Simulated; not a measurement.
## Ligand exchange: Cd(CH3)Cl + C3H10AlN → Cd(CH3)(NH2) + C3H8AlCl

Species: Cd(CH3)Cl, singlet; C3H10AlN `C[CH](C)[AlH][NH2]`, singlet; Cd(CH3)(NH2), singlet; C3H8AlCl `C[CH](C)[AlH][Cl]`, singlet. The partners trade Cl for NH2: Cd–Cl and Al–NH2 bonds give way to Cd–NH2 and Al–Cl.

Shapes, held fixed at every level: PBE0-D4/def2-TZVP. Flexible molecules stand in one conformer, not always the lowest. Programs: an electronic-structure code. Electronic energies: no zero-point or thermal term.

| level | kind | ΔE (kJ/mol) | less CCSD(T)/def2-TZVPP |
| --- | --- | --- | --- |
| HF/def2-SVP | Hartree–Fock | +95.2 | +29.9 |
| BHLYP-D4/def2-TZVPP | global hybrid | +80.3 | +15.0 |
| B2PLYP/def2-TZVPP | double hybrid | +69.2 | +3.9 |
| MP2/def2-SVP | perturbation theory | +67.2 | +1.9 |
| MP2/def2-TZVPP | perturbation theory | +60.5 | -4.8 |
| CCSD(T)/def2-SVP | coupled cluster or CI | +69.9 | +4.6 |
| CCSD(T)/def2-TZVPP | coupled cluster or CI | +65.3 | 0.0 |

The highest level, CCSD(T)/def2-TZVPP, gives ΔE = +65.3 kJ/mol; the levels span +60.5 to +95.2. The column of differences is taken from that level and isn't an error. No measured value is set beside it here. For atoms past krypton def2 sets carry core potentials with scalar relativity. Correlated rows may include outer-core shells of Cd, which these sets cover unevenly.

Time and hardware: 18 timed runs behind this (inputs of 6 to 15 atoms) took 0.95 s to 3.3 min of wall time each (median 7 s), on 2 to 4 threads of AMD EPYC 7R13 (where recorded), plus one NVIDIA H100 GPU for 4 of the runs. Some hosts and some GPUs were shared, so the times are rough. The program was a development build.
